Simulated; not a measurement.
The rutherfordium ion Rf+, configuration [Rn] 5f14 6d1 7s2.

All-electron calculation, scalar-relativistic Kohn-Sham, r2SCAN, spin-polarised, spherical densities, finite nucleus; open shells are filled with parallel spins first (spin-orbit coupling, left out, can overturn this in heavy ions); meta-GGA in the generalised Kohn-Sham scheme; Fermi nuclear charge, rms radius 5.95 fm (estimated from 0.836 A^(1/3) + 0.57 fm). Program: a radial shooting solver on a logarithmic mesh with Libxc functionals.

Energy parts (Ry):
total: -76930.8478
kinetic: 96227.4398
electron-nucleus: -199977.5282
Hartree: 28003.8760
exchange-correlation: -1184.6353

Orbitals (lengths in bohr, moments of r in powers of bohr; <r^-3> diverges for s and p1/2; r(max) is where P^2 peaks; r(90%) holds 90 % of the orbital's charge):
orbital,occ.,eigenvalue (Ry),<r^-3>,r(90%),r(max),<r^2>
1s up,1,-11599.35,-,0.0211,0.006350,0.0001811
1s down,1,-11599.35,-,0.0211,0.006350,0.0001811
2s up,1,-2282.920,-,0.0741,0.03946,0.002659
2s down,1,-2282.919,-,0.0741,0.03946,0.002659
2p up,3,-1798.713,81720,0.0752,0.03520,0.002577
2p down,3,-1798.711,81720,0.0752,0.03520,0.002577
3s up,1,-600.0111,-,0.180,0.1129,0.01712
3s down,1,-600.0114,-,0.180,0.1129,0.01712
3p up,3,-468.8323,20870,0.194,0.1190,0.01948
3p down,3,-468.8326,20870,0.194,0.1190,0.01948
3d up,5,-375.9741,2027,0.184,0.09809,0.01647
3d down,5,-375.9735,2027,0.184,0.09809,0.01647
4s up,1,-164.6534,-,0.373,0.2502,0.07708
4s down,1,-164.6525,-,0.373,0.2502,0.07708
4p up,3,-121.9490,5852,0.414,0.2737,0.09362
4p down,3,-121.9484,5852,0.414,0.2737,0.09362
4d up,5,-86.38179,530.7,0.437,0.2762,0.1011
4d down,5,-86.38090,530.7,0.437,0.2762,0.1011
4f up,7,-51.41325,123.2,0.436,0.2353,0.09411
4f down,7,-51.41248,123.2,0.436,0.2353,0.09410
5s up,1,-39.54164,-,0.742,0.5064,0.3105
5s down,1,-39.53892,-,0.742,0.5064,0.3106
5p up,3,-25.77776,1540,0.852,0.5701,0.4050
5p down,3,-25.77605,1539,0.852,0.5701,0.4050
5d up,5,-13.32968,119.6,0.998,0.6317,0.5383
5d down,5,-13.32878,119.6,0.998,0.6318,0.5382
5f up,7,-1.94491,16.40,1.48,0.7401,1.063
5f down,7,-1.93658,16.48,1.47,0.7399,1.052
6s up,1,-6.41913,-,1.63,1.050,1.467
6s down,1,-6.40527,-,1.62,1.049,1.459
6p up,3,-3.16215,240.3,2.11,1.282,2.387
6p down,3,-3.12388,244.1,2.09,1.278,2.363
6d up,1,-0.71076,7.488,3.76,1.866,6.892
6d down,0,-0.64924,7.525,3.81,1.858,7.003
7s up,1,-0.94555,-,4.35,2.659,10.20
7s down,1,-0.90102,-,4.46,2.694,10.63

The highest occupied level is 6d up at -9.670 eV. Spin moment in Bohr magnetons: 1. The spin density at the nucleus is 11.14 e/bohr^3 (1s 0.24, 2s -1.50, 3s 0.91, 4s 1.24, 5s 0.74, 6s -31.74, 7s 41.25).

Timing: the calculation behind this took 0.32 s on one thread (processor not recorded).
